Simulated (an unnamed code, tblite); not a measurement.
Removing and adding an electron: `SC#Cc1ccc(C#Cc2ccc(C#Cc3ccc(C#Cc4ccc(C#Cc5ccc(C#Cc6ccc(S)cc6)cc5)cc4)cc3)cc2)cc1`. Total charge 0; singlet. Geometry: PBE-D4/def2-SVP. The unnamed code, gas phase; energy differences of separate SCF runs; the oxidised species was run as a doublet alone; the reduced species was run as a doublet alone.

Cartesian coordinates in Å:
```
S -2.435 22.270 1.510
C -2.174 20.604 1.504
C -2.053 19.380 1.401
C -1.903 17.972 1.295
C -1.124 17.248 2.237
C -0.978 15.867 2.130
C -1.601 15.145 1.077
C -1.450 13.738 0.968
C -1.318 12.515 0.873
C -1.166 11.108 0.765
C -0.509 10.365 1.784
C -0.363 8.985 1.680
C -0.862 8.282 0.549
C -0.711 6.875 0.442
C -0.580 5.651 0.351
C -0.430 4.243 0.248
C -0.586 3.583 -1.001
C -0.434 2.202 -1.103
C -0.131 1.417 0.042
C 0.017 0.008 -0.059
C 0.146 -1.216 -0.145
C 0.293 -2.625 -0.243
C 0.042 -3.462 0.878
C 0.181 -4.844 0.782
C 0.588 -5.453 -0.436
C 0.735 -6.862 -0.532
C 0.863 -8.086 -0.614
C 1.009 -9.495 -0.708
C 0.383 -10.357 0.234
C 0.523 -11.739 0.140
C 1.300 -12.325 -0.895
C 1.445 -13.734 -0.989
C 1.570 -14.959 -1.070
C 1.714 -16.369 -1.165
C 0.952 -17.238 -0.341
C 1.091 -18.623 -0.433
C 1.999 -19.192 -1.354
S 2.236 -20.937 -1.534
C 2.764 -18.337 -2.179
C 2.623 -16.953 -2.087
C 1.929 -11.463 -1.835
C 1.784 -10.081 -1.746
C 0.844 -4.615 -1.556
C 0.695 -3.234 -1.463
C 0.019 2.077 1.292
C -0.122 3.458 1.392
C -1.516 9.025 -0.472
C -1.667 10.405 -0.364
C -2.380 15.871 0.135
C -2.528 17.252 0.241
H -1.678 22.564 2.611
H -0.634 17.792 3.057
H -0.372 15.319 2.866
H -0.116 10.898 2.662
H 0.146 8.421 2.475
H -0.825 4.180 -1.893
H -0.554 1.703 -2.075
H -0.270 -3.003 1.827
H -0.021 -5.482 1.655
H -0.221 -9.916 1.040
H 0.030 -12.395 0.873
H 0.241 -16.806 0.379
H 0.486 -19.273 0.217
H 1.331 -21.313 -0.588
H 3.477 -18.765 -2.900
H 3.223 -16.297 -2.733
H 2.535 -11.904 -2.640
H 2.274 -9.425 -2.479
H 1.161 -5.074 -2.504
H 0.893 -2.596 -2.336
H 0.255 1.479 2.185
H 0.002 3.958 2.363
H -1.907 8.493 -1.350
H -2.178 10.968 -1.159
H -2.869 15.326 -0.685
H -3.135 17.799 -0.495
```

The xTB rows come from tblite. Single mean-field runs in def2-SVP are fitted with def2-universal-jkfit.

```
           level  −HOMO (eV)  vertical IE (eV)  −LUMO (eV)  vertical EA (eV)  HOMO–LUMO gap (eV)  IE − EA (eV)
        GFN1-xTB       10.62             11.57        8.71              7.65                1.91          3.92
        GFN2-xTB        9.75             10.71        7.79              6.75                1.96          3.95
 PBE-D4/def2-SVP        4.86              5.85        3.03              2.06                1.83          3.79
PBE0-D4/def2-SVP        5.67              6.39        2.50              1.81                3.17          4.57
```

 Raw xTB energy differences between charge states are shifted by several eV; the methods need an empirical correction for them. Sets without diffuse functions give affinities that are too small.

Wall times with 76 atoms in the input: PBE-D4/def2-SVP single point in the unnamed code (3 runs), 8.1 to 9.5 s each on one NVIDIA H100 GPU, with 4 threads; PBE0-D4/def2-SVP single point in the unnamed code (3 runs), 5.5 to 14 s each on one NVIDIA H100 GPU, with 4 threads. They ran on 4 threads of AMD EPYC 7R13, plus one NVIDIA H100 GPU. The times give a sense of scale, and aren't a controlled comparison. The hosts and some GPUs were shared, and the unnamed code was a development build.
